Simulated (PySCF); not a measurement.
PySCF input for H5PSi, SMILES [SiH3]P (connectivity only; charge and spin as stated), charge -1, multiplicity 2, ωB97X/def2-TZVPD. The structure is a stationary point at TPSSh-D3(BJ)/def2-SVPD. The multiplicity is an assumed one; other spin states were not compared.

```python
import numpy as np
from pyscf import gto, scf, dft, lo
from pyscf.data import radii
from pyscf.prop.polarizability import uks as pol

mol = gto.M(
    atom='''
    Si   -1.29114078   -0.07262830    0.00000000
    P     1.37052922    0.10677717   -0.00000000
    H    -1.41376516    0.87466499    1.17975256
    H    -1.41376516    0.87466499   -1.17975256
    H    -2.77236386   -0.60122795   -0.00000001
    H     1.55896340   -0.86648167    1.03413720
    H     1.55896340   -0.86648167   -1.03413720
    ''',
    basis='def2-TZVPD',
    charge=-1,
    spin=1,
    max_memory=1600,
    verbose=4,
)
mf = dft.UKS(mol, xc='wb97x').density_fit(auxbasis='def2-universal-jkfit')
mf.grids.level = 3
mf.conv_tol = 1e-10
mf.max_cycle = 100
mf.kernel()
fine, coarse = mf.grids, dft.Grids(mol).set(level=1).build(with_non0tab=True)
for _ in range(3):  # follow internal instabilities
    mf.grids = coarse
    mo, _, stable, _ = mf.stability(return_status=True, nroots=4)
    mf.grids = fine
    if stable:
        break
    mf.kernel(mf.make_rdm1(mo, mf.mo_occ))
mf.analyze()

# [left out here: the lines that compute and print the populations, bond orders and multipoles]
```

Output:

```
PySCF version 2.14.0

[INPUT] verbose = 4
[INPUT] num. atoms = 7
[INPUT] num. electrons = 35
[INPUT] charge = -1
[INPUT] spin (= nelec alpha-beta = 2S) = 1
[INPUT] symmetry False subgroup None
[INPUT] Mole.unit = angstrom
[INPUT] Symbol           X                Y                Z      unit          X                Y                Z       unit  Magmom
[INPUT]  1 Si    -1.291140780000  -0.072628300000   0.000000000000 AA   -2.439902462457  -0.137247595893   0.000000000000 Bohr   0.0
[INPUT]  2 P      1.370529220000   0.106777170000   0.000000000000 AA    2.589924871514   0.201779607656   0.000000000000 Bohr   0.0
[INPUT]  3 H     -1.413765160000   0.874664990000   1.179752560000 AA   -2.671628956852   1.652877281845   2.229409233155 Bohr   0.0
[INPUT]  4 H     -1.413765160000   0.874664990000  -1.179752560000 AA   -2.671628956852   1.652877281845  -2.229409233155 Bohr   0.0
[INPUT]  5 H     -2.772363860000  -0.601227950000  -0.000000010000 AA   -5.239008413042  -1.136156163934  -0.000000018897 Bohr   0.0
[INPUT]  6 H      1.558963400000  -0.866481670000   1.034137200000 AA    2.946013864221  -1.637413048256   1.954236083225 Bohr   0.0
[INPUT]  7 H      1.558963400000  -0.866481670000  -1.034137200000 AA    2.946013864221  -1.637413048256  -1.954236083225 Bohr   0.0

nuclear repulsion = 80.6521724550419
number of shells = 55
number of NR pGTOs = 193
number of NR cGTOs = 131
basis = def2-TZVPD
ecp = {}


[settings echo left out]
init E= -633.278355517215
  alpha nocc = 18  HOMO = -0.101270581313198  LUMO = 0.0387337724417064
  beta  nocc = 17  HOMO = -0.290341538523286  LUMO = -0.101270581313198

WARN: HOMO -0.101270581313198 >= LUMO -0.101270581313198

cycle= 1 E= -633.7970612088  delta_E= -0.519  |g|= 0.151  |ddm|= 1.36
  alpha nocc = 18  HOMO = -0.00771433210615591  LUMO = 0.215735986820462
  beta  nocc = 17  HOMO = -0.100886810026374  LUMO = 0.193009143668679
  HOMO = -0.00771433210616  LUMO = 0.193009143669  gap/eV = 5.46196
cycle= 2 E= -633.817618002987  delta_E= -0.0206  |g|= 0.0744  |ddm|= 0.595
  alpha nocc = 18  HOMO = -0.0372057165511688  LUMO = 0.206784710709293
  beta  nocc = 17  HOMO = -0.13651074435578  LUMO = 0.175087944694925
  HOMO = -0.0372057165512  LUMO = 0.175087944695  gap/eV = 5.77680
cycle= 3 E= -633.82137412973  delta_E= -0.00376  |g|= 0.0221  |ddm|= 0.14
  alpha nocc = 18  HOMO = -0.0408885714550813  LUMO = 0.204658803451052
  beta  nocc = 17  HOMO = -0.137117709805022  LUMO = 0.173938173791102
  HOMO = -0.0408885714551  LUMO = 0.173938173791  gap/eV = 5.84573
cycle= 4 E= -633.821909970465  delta_E= -0.000536  |g|= 0.00757  |ddm|= 0.09
  alpha nocc = 18  HOMO = -0.0428960955193318  LUMO = 0.203733246562006
  beta  nocc = 17  HOMO = -0.138577354598148  LUMO = 0.173521159387954
  HOMO = -0.0428960955193  LUMO = 0.173521159388  gap/eV = 5.88901
cycle= 5 E= -633.822039100077  delta_E= -0.000129  |g|= 0.00239  |ddm|= 0.0523
  alpha nocc = 18  HOMO = -0.043271302622939  LUMO = 0.203577023778282
  beta  nocc = 17  HOMO = -0.138854745815049  LUMO = 0.173569789311378
  HOMO = -0.0432713026229  LUMO = 0.173569789311  gap/eV = 5.90055
cycle= 6 E= -633.822059685376  delta_E= -2.06e-05  |g|= 0.00104  |ddm|= 0.0214
  alpha nocc = 18  HOMO = -0.0432590475777559  LUMO = 0.203644536961855
  beta  nocc = 17  HOMO = -0.138815805502835  LUMO = 0.173687932020085
  HOMO = -0.0432590475778  LUMO = 0.17368793202  gap/eV = 5.90343
cycle= 7 E= -633.822063446787  delta_E= -3.76e-06  |g|= 0.000432  |ddm|= 0.00996
  alpha nocc = 18  HOMO = -0.0433134968250481  LUMO = 0.203650354965214
  beta  nocc = 17  HOMO = -0.138889918857181  LUMO = 0.173683171925221
  HOMO = -0.043313496825  LUMO = 0.173683171925  gap/eV = 5.90478
cycle= 8 E= -633.822064245156  delta_E= -7.98e-07  |g|= 0.000176  |ddm|= 0.00536
  alpha nocc = 18  HOMO = -0.0432799971543876  LUMO = 0.203661115452642
  beta  nocc = 17  HOMO = -0.138883732883068  LUMO = 0.173702420335118
  HOMO = -0.0432799971544  LUMO = 0.173702420335  gap/eV = 5.90439
cycle= 9 E= -633.822064421624  delta_E= -1.76e-07  |g|= 8.08e-05  |ddm|= 0.00256
  alpha nocc = 18  HOMO = -0.0432905897232221  LUMO = 0.20365205293737
  beta  nocc = 17  HOMO = -0.138900950977128  LUMO = 0.173688032810388
  HOMO = -0.0432905897232  LUMO = 0.17368803281  gap/eV = 5.90429
cycle= 10 E= -633.822064455696  delta_E= -3.41e-08  |g|= 3.26e-05  |ddm|= 0.00111
  alpha nocc = 18  HOMO = -0.0432836345620764  LUMO = 0.203649184923036
  beta  nocc = 17  HOMO = -0.138896665651004  LUMO = 0.173689598678875
  HOMO = -0.0432836345621  LUMO = 0.173689598679  gap/eV = 5.90414
cycle= 11 E= -633.822064461461  delta_E= -5.76e-09  |g|= 1.1e-05  |ddm|= 0.000408
  alpha nocc = 18  HOMO = -0.0432869515377945  LUMO = 0.203647794511747
  beta  nocc = 17  HOMO = -0.138901081680094  LUMO = 0.173687263457722
  HOMO = -0.0432869515378  LUMO = 0.173687263458  gap/eV = 5.90417
cycle= 12 E= -633.82206446191  delta_E= -4.5e-10  |g|= 5.6e-06  |ddm|= 7.77e-05
[...]
spin_pop of  6 H 3px       0.00021
spin_pop of  6 H 3py      -0.00002
spin_pop of  6 H 3pz      -0.00002
 ** Mulliken Spin Density (per atom)  **
spin density of  0 Si =      0.53987
spin density of  1 P =      0.38706
spin density of  2 H =     -0.01405
spin density of  3 H =     -0.01405
spin density of  4 H =      0.11449
spin density of  5 H =     -0.00666
spin density of  6 H =     -0.00666
 ** Mulliken pop alpha/beta on meta-lowdin orthogonal AOs **
 ** Mulliken pop       alpha | beta **
pop of  0 Si 1s        0.99999 | 0.99999
pop of  0 Si 2s        0.99986 | 0.99985
pop of  0 Si 3s        0.71427 | 0.55436
pop of  0 Si 4s        0.00094 | 0.00047
pop of  0 Si 5s        0.00068 | 0.00020
pop of  0 Si 6s        0.00050 | 0.00012
pop of  0 Si 2px       0.99993 | 0.99993
pop of  0 Si 2py       0.99994 | 0.99993
pop of  0 Si 2pz       0.99993 | 0.99993
pop of  0 Si 3px       0.47420 | 0.43839
pop of  0 Si 3py       0.66902 | 0.36062
pop of  0 Si 3pz       0.41063 | 0.38926
pop of  0 Si 4px       0.00288 | 0.00046
pop of  0 Si 4py       0.00613 | 0.00174
pop of  0 Si 4pz       0.00150 | 0.00112
pop of  0 Si 5px       0.00058 | 0.00030
pop of  0 Si 5py       0.00044 | 0.00093
pop of  0 Si 5pz       0.00052 | 0.00068
pop of  0 Si 6px       0.00005 | 0.00002
pop of  0 Si 6py       0.00003 | 0.00004
pop of  0 Si 6pz       0.00003 | 0.00004
pop of  0 Si 3dxy      0.00176 | 0.00169
pop of  0 Si 3dyz      0.00470 | 0.00561
pop of  0 Si 3dz^2     0.00283 | 0.00190
pop of  0 Si 3dxz      0.00008 | 0.00015
pop of  0 Si 3dx2-y2    0.00759 | 0.00386
pop of  0 Si 4dxy      0.00018 | 0.00034
pop of  0 Si 4dyz      0.00030 | 0.00040
pop of  0 Si 4dz^2     0.00026 | 0.00029
pop of  0 Si 4dxz      0.00012 | 0.00010
pop of  0 Si 4dx2-y2    0.00100 | 0.00088
pop of  0 Si 5dxy      0.00043 | 0.00039
pop of  0 Si 5dyz      0.00043 | 0.00053
pop of  0 Si 5dz^2     0.00097 | 0.00038
pop of  0 Si 5dxz      0.00005 | 0.00005
pop of  0 Si 5dx2-y2    0.00267 | 0.00042
pop of  0 Si 4f-3      0.00018 | 0.00021
pop of  0 Si 4f-2      0.00002 | 0.00004
pop of  0 Si 4f-1      0.00040 | 0.00034
pop of  0 Si 4f+0      0.00000 | 0.00000
pop of  0 Si 4f+1      0.00020 | 0.00016
pop of  0 Si 4f+2      0.00006 | 0.00014
pop of  0 Si 4f+3      0.00017 | 0.00030
pop of  1 P 1s        0.99999 | 0.99999
pop of  1 P 2s        0.99920 | 0.99906
pop of  1 P 3s        0.83498 | 0.81861
pop of  1 P 4s        0.00799 | 0.00225
pop of  1 P 5s        0.00495 | 0.00085
pop of  1 P 6s        0.00285 | 0.00037
pop of  1 P 2px       0.99994 | 0.99991
pop of  1 P 2py       0.99992 | 0.99993
pop of  1 P 2pz       0.99991 | 0.99991
pop of  1 P 3px       0.88980 | 0.54034
pop of  1 P 3py       0.66350 | 0.67125
pop of  1 P 3pz       0.45401 | 0.44585
pop of  1 P 4px       0.00661 | 0.00127
pop of  1 P 4py       0.00133 | 0.00212
pop of  1 P 4pz       0.00224 | 0.00193
pop of  1 P 5px       0.00072 | 0.00025
pop of  1 P 5py       0.00012 | 0.00012
pop of  1 P 5pz       0.00047 | 0.00048
pop of  1 P 6px       0.00030 | 0.00011
pop of  1 P 6py       0.00020 | 0.00026
pop of  1 P 6pz       0.00001 | 0.00002
pop of  1 P 3dxy      0.00142 | 0.00193
pop of  1 P 3dyz      0.00642 | 0.00620
pop of  1 P 3dz^2     0.00094 | 0.00108
pop of  1 P 3dxz      0.00023 | 0.00032
pop of  1 P 3dx2-y2    0.00440 | 0.00347
pop of  1 P 4dxy      0.00059 | 0.00010
pop of  1 P 4dyz      0.00062 | 0.00060
pop of  1 P 4dz^2     0.00030 | 0.00017
pop of  1 P 4dxz      0.00008 | 0.00007
pop of  1 P 4dx2-y2    0.00042 | 0.00025
pop of  1 P 5dxy      0.00077 | 0.00010
pop of  1 P 5dyz      0.00018 | 0.00020
pop of  1 P 5dz^2     0.00047 | 0.00010
pop of  1 P 5dxz      0.00003 | 0.00003
pop of  1 P 5dx2-y2    0.00083 | 0.00020
pop of  1 P 4f-3      0.00006 | 0.00004
pop of  1 P 4f-2      0.00001 | 0.00001
pop of  1 P 4f-1      0.00027 | 0.00024
pop of  1 P 4f+0      0.00001 | 0.00002
pop of  1 P 4f+1      0.00003 | 0.00006
pop of  1 P 4f+2      0.00002 | 0.00001
pop of  1 P 4f+3      0.00013 | 0.00009
pop of  2 H 1s        0.56154 | 0.57610
pop of  2 H 2s        0.00038 | 0.00042
pop of  2 H 3s        0.00050 | 0.00046
pop of  2 H 2px       0.00009 | 0.00004
pop of  2 H 2py       0.00072 | 0.00036
pop of  2 H 2pz       0.00062 | 0.00048
pop of  2 H 3px       0.00023 | 0.00014
pop of  2 H 3py       0.00049 | 0.00060
pop of  2 H 3pz       0.00050 | 0.00053
pop of  3 H 1s        0.56154 | 0.57610
pop of  3 H 2s        0.00038 | 0.00042
pop of  3 H 3s        0.00050 | 0.00046
pop of  3 H 2px       0.00009 | 0.00004
pop of  3 H 2py       0.00072 | 0.00036
pop of  3 H 2pz       0.00062 | 0.00048
pop of  3 H 3px       0.00023 | 0.00014
pop of  3 H 3py       0.00049 | 0.00060
pop of  3 H 3pz       0.00050 | 0.00053
pop of  4 H 1s        0.64271 | 0.53521
pop of  4 H 2s        0.00189 | 0.00038
pop of  4 H 3s        0.00206 | 0.00063
pop of  4 H 2px       0.00087 | 0.00057
pop of  4 H 2py       0.00046 | 0.00003
pop of  4 H 2pz       0.00002 | 0.00001
pop of  4 H 3px       0.00429 | 0.00098
pop of  4 H 3py       0.00009 | 0.00014
pop of  4 H 3pz       0.00012 | 0.00008
pop of  5 H 1s        0.50521 | 0.51347
pop of  5 H 2s        0.00240 | 0.00107
pop of  5 H 3s        0.00036 | 0.00035
pop of  5 H 2px       0.00080 | 0.00057
pop of  5 H 2py       0.00083 | 0.00100
pop of  5 H 2pz       0.00063 | 0.00059
pop of  5 H 3px       0.00048 | 0.00028
pop of  5 H 3py       0.00082 | 0.00083
pop of  5 H 3pz       0.00030 | 0.00032
pop of  6 H 1s        0.50521 | 0.51347
pop of  6 H 2s        0.00240 | 0.00107
pop of  6 H 3s        0.00036 | 0.00035
pop of  6 H 2px       0.00080 | 0.00057
pop of  6 H 2py       0.00083 | 0.00100
pop of  6 H 2pz       0.00063 | 0.00059
pop of  6 H 3px       0.00048 | 0.00028
pop of  6 H 3py       0.00082 | 0.00083
pop of  6 H 3pz       0.00030 | 0.00032
In total            18.00000 | 17.00000
 [note: PySCF takes these on meta-Lowdin orbitals]
 ** Mulliken atomic charges   ( Nelec_alpha | Nelec_beta ) **
charge of  0Si =     -0.07300  (     7.30643      6.76656 )
charge of  1P =     -0.38740  (     7.88723      7.50017 )
charge of  2H =     -0.14420  (     0.56507      0.57912 )
charge of  3H =     -0.14420  (     0.56507      0.57912 )
charge of  4H =     -0.19055  (     0.65252      0.53803 )
charge of  5H =     -0.03033  (     0.51183      0.51849 )
charge of  6H =     -0.03033  (     0.51183      0.51849 )

WARN: System has nonzero charge -1; the dipole moment is origin-dependent.
Location of origin: [0. 0. 0.]

Dipole moment(X, Y, Z, Debye):  1.18600, -0.54688,  0.00000
Mulliken charges [-0.2426 -0.3716 -0.1021 -0.1021 -0.1304 -0.0257 -0.0257] spin [ 0.4531  0.4436  0.004   0.004   0.115  -0.0099 -0.0099]
lowdin charges [ 0.0505  0.1879 -0.2145 -0.2145 -0.2446 -0.2824 -0.2824] spin [0.4399 0.3737 0.015  0.015  0.1359 0.0103 0.0103]
meta_lowdin charges [-0.073  -0.3874 -0.1442 -0.1442 -0.1906 -0.0303 -0.0303] spin [ 0.5399  0.3871 -0.0141 -0.0141  0.1145 -0.0067 -0.0067]
bond order Si1-P2: Mayer 0.884, Wiberg (Lowdin) 1.059
bond order Si1-H3: Mayer 1.024, Wiberg (Lowdin) 1.055
bond order P2-H3: Mayer 0.006, Wiberg (Lowdin) 0.131
bond order Si1-H4: Mayer 1.024, Wiberg (Lowdin) 1.055
bond order P2-H4: Mayer 0.006, Wiberg (Lowdin) 0.131
bond order H3-H4: Mayer 0.005, Wiberg (Lowdin) 0.144
bond order Si1-H5: Mayer 0.892, Wiberg (Lowdin) 1.114
bond order H3-H5: Mayer 0.008, Wiberg (Lowdin) 0.160
bond order H4-H5: Mayer 0.008, Wiberg (Lowdin) 0.160
bond order Si1-H6: Mayer 0.019, Wiberg (Lowdin) 0.149
bond order P2-H6: Mayer 1.038, Wiberg (Lowdin) 1.335
bond order Si1-H7: Mayer 0.019, Wiberg (Lowdin) 0.149
bond order P2-H7: Mayer 1.038, Wiberg (Lowdin) 1.335
bond order H6-H7: Mayer 0.012, Wiberg (Lowdin) 0.204
dipole / D [ 1.186  -0.5469  0.    ] traceless quadrupole (Buckingham) / D A [[-19.212   -2.4574  -0.    ]
 [ -2.4574   7.4813   0.    ]
 [ -0.       0.      11.7307]]
ESP charges [-0.0413 -0.6293 -0.0769 -0.0769 -0.2725  0.0484  0.0484]
Isotropic polarizability 106.799082075
Polarizability anisotropy 80.7176793511
```

The calculation finished and met its thresholds.
